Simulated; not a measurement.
Consider the ligand exchange at a B–N bond: `BNCS` + `N=C([SiH3])S` → `BSC(=N)[SiH3]` + `NCS`.

Computed with an electronic-structure code on PBE0-D4/def2-TZVP structures; ΔE is electronic, products minus reactants. CCSD(T)/CBS is the MP2 limit (def2-TZVPP, def2-QZVPP) plus CCSD(T) − MP2 in def2-TZVPP, frozen cores. DFT in def2-TZVPP. One conformer a species, not always the lowest.

```tsv
level	ΔE (kJ/mol)
ωB97M-V	63.0
HF/CBS(def2)	67.3
```

(1) What does CCSD(T)/CBS give? (Estimate.)

Largest T1 diagnostic among the species: 0.015.

Results:

(1) The calculation gave: +59.4 kJ/mol. The listed levels differ from it by 3.6, 7.9 kJ/mol.

In def2-TZVPP, CCSD(T) changes the Hartree–Fock value by −5.4 kJ/mol (the triples alone add −1.6 kJ/mol) and MP2 changes it by −5.8 kJ/mol.

CCSD(T)/CBS has its own doubt, a few kJ/mol and more with outer-core shells, so smaller differences from it don't rank the levels.

Wall-clock times of runs on species here: PBE0-D4/def2-TZVP vibrational analysis (3 runs), 53 s to 2.9 min each. They ran on 2 threads of various AMD EPYC, Arm Neoverse and Intel Xeon processors. Shared hosts; development build.
